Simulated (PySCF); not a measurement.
## A survey of ²⁹Si NMR shifts

PySCF calculation with structure optimised with GFN2-xTB and shielding tensors at PBE0/pcSseg-1 (GIAO); non-relativistic Hamiltonian, one computed conformer, no solvent model, fast rotation and ring inversion assumed for equivalent nuclei.

Shieldings were converted by a linear fit to measured shifts: ²⁹Si: δ = 279.94 − 0.822σ (rms 8.9 ppm, 72 shifts, 25.8 ppm with the 6 outliers that the fit left out vs TMS, solution or neat liquid). A few per cent of atoms miss by over 2 rms, more outside the fitted compound classes.

Task: Give the ²⁹Si shifts of `C[SiH2]c1ccc(CF)o1`, `C[SiH2][Si@@H](F)S[SiH3]`, `NC[SiH]1OCCCO1`, `C=C[C@@H]1C(=C)[C@@H]1O[SiH2]F`, `FC[SiH2]S[SiH3]`, `CO[SiH2]OCC(Cl)Cl`, `C=N[SiH2]N(C)C(C)=O`, `C[SiH2]/C=C(\[SiH3])C(F)(F)F`.

Result: 
```tsv
compound	environment	δ (ppm)
C[SiH2]c1ccc(CF)o1	silicon bonded to 2 C, 2 H	-52.8
[CH3:1][SiH2:2][Si@@H:3]([F:4])[S:5][SiH3:6]	Si3: silicon bonded to F, S, Si, H	21.9
[CH3:1][SiH2:2][Si@@H:3]([F:4])[S:5][SiH3:6]	Si6: silicon bonded to S, 3 H	-56.0
[CH3:1][SiH2:2][Si@@H:3]([F:4])[S:5][SiH3:6]	Si2: silicon bonded to C, Si, 2 H	-68.2
NC[SiH]1OCCCO1	silicon bonded to C, 2 O, H, in a 6-membered ring	-21.8
C=C[C@@H]1C(=C)[C@@H]1O[SiH2]F	silicon bonded to F, O, 2 H	-36.4
[F:1][CH2:2][SiH2:3][S:4][SiH3:5]	Si3: silicon bonded to C, S, 2 H	-32.6
[F:1][CH2:2][SiH2:3][S:4][SiH3:5]	Si5: silicon bonded to S, 3 H	-51.8
CO[SiH2]OCC(Cl)Cl	silicon bonded to 2 O, 2 H	-33.9
C=N[SiH2]N(C)C(C)=O	silicon bonded to 2 N, 2 H	-41.9
[CH3:1][SiH2:2]/[CH:3]=[C:4](\[SiH3:5])[C:6]([F:7])([F:8])[F:9]	Si2: silicon bonded to 2 C, 2 H	-51.0
[CH3:1][SiH2:2]/[CH:3]=[C:4](\[SiH3:5])[C:6]([F:7])([F:8])[F:9]	Si5: silicon bonded to C, 3 H	-74.6
```

Task: Order these by ²⁹Si shift, lowest first.
A. C=NC(=C)O[SiH2]NC
B. CO[C@@H]1C=NN([SiH3])C1
C. F/C=C\C[SiH2]F
D. N[Si]1(N)CC[C@@H]1C=O

Result: B (-51.6 ppm, silicon bonded to N, 3 H), A (-35.1 ppm, silicon bonded to N, O, 2 H), D (-13.9 ppm, silicon bonded to 2 C, 2 N, in a 4-membered ring), C (0.9 ppm, silicon bonded to C, F, 2 H).

Time and hardware: 12 timed runs behind this (PBE0/pcSseg-1 NMR shielding; inputs of 12 to 19 atoms) took 12 s to 2.1 min of wall time each (median 58 s), on one thread of various AMD EPYC, Arm Neoverse and Intel Xeon processors (where recorded). Some hosts were shared, so the times are rough.
